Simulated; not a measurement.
Bi2+, 81 electrons, occupied as [Hg] 6p1.

All-electron calculation, Dirac Kohn-Sham, PBE, spin-unpolarised, spherical densities, finite nucleus; open shells fill j = l - 1/2 first; Fermi nuclear charge, rms radius 5.5211 fm. Program: a radial shooting solver on a logarithmic mesh with Libxc functionals.

Energy parts (eV):
part                       energy
total                  -587060.46
kinetic                 685699.61
electron-nucleus      -1486322.78
Hartree                 224394.29
exchange-correlation    -10831.58

Orbitals (lengths in bohr, moments of r in powers of bohr; r(max) is where P^2 peaks; r(90%) holds 90 % of the orbital's charge):
| orbital | occ. | eigenvalue (eV) | r(max) | r(90%) |
|---|---|---|---|---|
| 1s1/2 | 2 | -90468.45 | 0.009661 | 0.0290 |
| 2s1/2 | 2 | -16255.42 | 0.05643 | 0.103 |
| 2p1/2 | 2 | -15626.16 | 0.04119 | 0.0902 |
| 2p3/2 | 4 | -13306.76 | 0.04902 | 0.102 |
| 3s1/2 | 2 | -3936.342 | 0.1588 | 0.252 |
| 3p1/2 | 2 | -3650.246 | 0.1478 | 0.244 |
| 3p3/2 | 4 | -3130.941 | 0.1636 | 0.266 |
| 3d3/2 | 4 | -2659.380 | 0.1269 | 0.240 |
| 3d5/2 | 6 | -2549.268 | 0.1312 | 0.247 |
| 4s1/2 | 2 | -916.5284 | 0.3564 | 0.541 |
| 4p1/2 | 2 | -791.7834 | 0.3537 | 0.548 |
| 4p3/2 | 4 | -663.8109 | 0.3855 | 0.597 |
| 4d3/2 | 4 | -460.2500 | 0.3763 | 0.619 |
| 4d5/2 | 6 | -436.3597 | 0.3859 | 0.635 |
| 4f5/2 | 6 | -172.2258 | 0.3399 | 0.693 |
| 4f7/2 | 8 | -166.7351 | 0.3444 | 0.703 |
| 5s1/2 | 2 | -174.1917 | 0.7719 | 1.18 |
| 5p1/2 | 2 | -130.9095 | 0.8072 | 1.27 |
| 5p3/2 | 4 | -106.2707 | 0.8833 | 1.40 |
| 5d3/2 | 4 | -45.7858 | 1.016 | 1.81 |
| 5d5/2 | 6 | -42.7662 | 1.047 | 1.87 |
| 6s1/2 | 2 | -30.2915 | 1.840 | 2.99 |
| 6p1/2 | 1 | -20.8956 | 2.119 | 3.57 |
| 6p3/2 | 0 | -18.2152 | 2.357 | 3.94 |
| 6d3/2 | 0 | -8.7474 | 3.597 | 6.04 |
| 6d5/2 | 0 | -8.5473 | 3.694 | 6.17 |
| 7s1/2 | 0 | -9.8179 | 4.444 | 6.69 |

The highest occupied level is 6p1/2 at -20.896 eV. The density falls to 0.001 e/bohr^3 at r = 3.85 bohr.

The calculation behind this took 0.2 s (wall time) on one thread (processor not recorded).
